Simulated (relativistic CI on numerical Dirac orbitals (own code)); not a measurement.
## What each ingredient does to the levels of Bk LI

Base calculation: Dirac-Coulomb-Breit CI, KLI orbitals optimised for each configuration, QED by a radiative potential, unscaled Slater integrals.

Configurations in the expansion (outside the closed core [Ar] 3d10): 4s2 4p6 4d10 4f, 4s2 4p6 4d9 4f2, 4s2 4p5 4d10 4f2, 4s2 4p6 4d10 5s, 4s2 4p6 4d10 5p, 4s2 4p4 4d10 4f3, 4s 4p6 4d10 4f2, 4s2 4p6 4d9 4f 5s, 4s2 4p6 4d10 5d, 4s2 4p6 4d8 4f2 5s, 4s2 4p6 4d9 5s2, 4s2 4p6 4d10 5f, 4s2 4p6 4d9 4f 5p, 4p6 4d10 4f3, 4s2 4p6 4d9 5s 5p, 4s2 4p6 4d10 5g. Levels of other configurations are missing.

Variants: (1) configuration mixing switched off. Shifts of the energy above 4s2 4p6 4d10 4f 2F°_5/2, in cm⁻¹, for the lowest level and the first level of each name with at least 55 % of one term (blank where a level changes its place among those of its configuration and J or its character, or is not in the variant):

| Level | Base | Δ(1) |
| --- | --- | --- |
| 4s2 4p6 4d10 4f 2F°_5/2 | 0 | 0 |
| 4s2 4p6 4d10 4f 2F°_7/2 | 168360 | -16 |
| 4s2 4p6 4d9 4f2 4F_3/2 | 2491992 | -6047 |
| 4s2 4p6 4d9 4f2 4P_1/2 | 2619152 | -5265 |
| 4s2 4p6 4d9 4f2 4K_15/2 | 2681121 | -6585 |
| 4s2 4p6 4d9 4f2 2L_17/2 | 2729126 | -6579 |
| 4s2 4p6 4d9 4f2 2D_3/2 | 2741300 | -5881 |
| 4s2 4p6 4d9 4f2 4K_17/2 | 2852211 | -6584 |

At this charge energies of transitions that change n are usually good to better than 1 %, and those within a shell (Δn = 0) to a few per cent.

Ionisation energy from the two ground configurations alone: base 2685.13 eV. The NIST ASD value (theoretical) is 2670 eV.

LS names give the leading component of a level, which can be under half, so a name can repeat, a term be missing and a line seem to break the LS rules.

Run times: two timed runs behind this needed 1.6 s of wall time each, on one thread (processor not recorded).
